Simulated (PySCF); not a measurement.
**A survey of $^{29}$Si NMR shifts**

PySCF 2.14 calculation with GFN2-xTB geometry and shielding tensors at PBE0/pcSseg-1 (GIAO); one computed conformer, in vacuum, no relativistic terms, averaged over atoms made equivalent by symmetry, fast rotation or ring inversion.

Shieldings were converted by a linear fit to measured shifts: $^{29}$Si (scatter 8.9 ppm rms, 25.8 ppm with the 6 outliers that the fit left out vs TMS, solution or neat liquid). A few per cent of atoms miss by over 2 rms, more outside the fitted compound classes.

**Question.** Give the $^{29}$Si shifts of `F[SiH2][SiH2]N([SiH3])[SiH3]`, `C[C@H]1CC[SiH2]C1`.

**Answer.** 
| compound | environment | δ (ppm) |
| --- | --- | --- |
| [F:1][SiH2:2][SiH2:3][N:4]([SiH3:5])[SiH3:6] | Si2: silicon bonded to F, Si, 2 H | -10.5 |
| [F:1][SiH2:2][SiH2:3][N:4]([SiH3:5])[SiH3:6] | Si3: silicon bonded to N, Si, 2 H | -43.6 |
| [F:1][SiH2:2][SiH2:3][N:4]([SiH3:5])[SiH3:6] | Si5/6: silicon bonded to N, 3 H (×2) | -44.3 |
| C[C@H]1CC[SiH2]C1 | silicon bonded to 2 C, 2 H, in a 5-membered ring | -32.2 |

**Question.** Match the shifts -38.7, -60.5, -81.4 ppm to `C[C@@H]1C[SiH2][C@@H]1C`, `C[C@@H](/C=C\[SiH3])CC(C)(F)F`, `C[C@H]1C[C@H]([SiH3])C1`.

**Answer.** -38.7: C[C@@H]1C[SiH2][C@@H]1C (silicon bonded to 2 C, 2 H, in a 4-membered ring); -60.5: C[C@H]1C[C@H]([SiH3])C1 (silicon bonded to C, 3 H); -81.4: C[C@@H](/C=C\[SiH3])CC(C)(F)F (silicon bonded to C, 3 H).

Run times: 5 timed runs behind this (PBE0/pcSseg-1 NMR shielding; inputs of 16 to 24 atoms) needed 15 to 79 s of wall time each (median 32 s), on one thread of various AMD EPYC, Arm Neoverse and Intel Xeon processors (where recorded). Some hosts were shared, so the times are rough.
